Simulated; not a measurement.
Species: Cm40+. Configuration: [Kr] 4d10 4f10 (the NIST ground configuration).

Calculated with a radial shooting solver on a logarithmic mesh with Libxc functionals: non-relativistic Kohn-Sham, LB94 model potential, spin-polarised, spherical densities, point nucleus; open shells are filled with parallel spins first (spin-orbit coupling, left out, can overturn this in heavy ions); relativity is left out, which matters for an element this heavy.

Energy parts (hartree):
kinetic: 27545.6385
electron-nucleus: -62126.8918
Hartree: 7464.1131
(The LB94 potential has no energy functional, so no total or exchange-correlation energy is given.)

Orbitals (lengths in bohr, moments of r in powers of bohr; r(max) is where P^2 peaks; r(90%) holds 90 % of the orbital's charge):
orbital  occ.  eigenvalue (hartree)   r(max)       <r^4>  r(90%)      <r>
1s down     1             -4097.397  0.01046   2.751e-07  0.0279  0.01574
1s up       1             -4097.397  0.01046   2.751e-07  0.0279  0.01574
2s down     1             -762.6706  0.05647  0.00004263   0.101  0.06571
2s up       1             -762.6592  0.05647  0.00004263   0.101  0.06571
2p down     3             -741.1037  0.04366  0.00002632  0.0892  0.05536
2p up       3             -741.0955  0.04366  0.00002632  0.0892  0.05536
3s up       1             -234.8385   0.1519    0.001327   0.236   0.1624
3s down     1             -234.7505   0.1519    0.001323   0.236   0.1623
3p up       3             -224.1779   0.1422    0.001143   0.228   0.1538
3p down     3             -224.1071   0.1422    0.001139   0.228   0.1537
3d up       5             -204.2434   0.1105   0.0007191   0.204   0.1329
3d down     5             -204.2107   0.1105   0.0007169   0.204   0.1329
4s up       1             -96.75116   0.3247     0.02217   0.474   0.3355
4s down     1             -96.49405   0.3249     0.02225   0.475   0.3358
4p up       3             -91.72452   0.3202     0.02208   0.475   0.3325
4p down     3             -91.46391   0.3204     0.02217   0.476   0.3329
4d up       5             -82.40510   0.3052     0.02110   0.472   0.3233
4d down     5             -82.13666   0.3053     0.02121   0.473   0.3236
4f up       7             -69.74737   0.2511     0.01694   0.451   0.2988
4f down     3             -69.48518   0.2508     0.01703   0.451   0.2990

The highest occupied level is 4f down at -1890.8 eV. For comparison, the ionisation energy in NIST's Atomic Spectra Database is 1810 eV (theoretical). In exact Kohn-Sham theory the highest level is minus the ionisation energy, but local and semilocal functionals leave it too shallow, through self-interaction and a potential that decays too fast; potentials with the right tail come closer. The spin density at the nucleus is -1.62 e/bohr^3 (1s 0.03, 2s 0.45, 3s -10.35, 4s 8.24). Spin moment in Bohr magnetons: 4.

Time and hardware: the run behind this took 0.21 s (wall time) on one thread (processor not recorded).
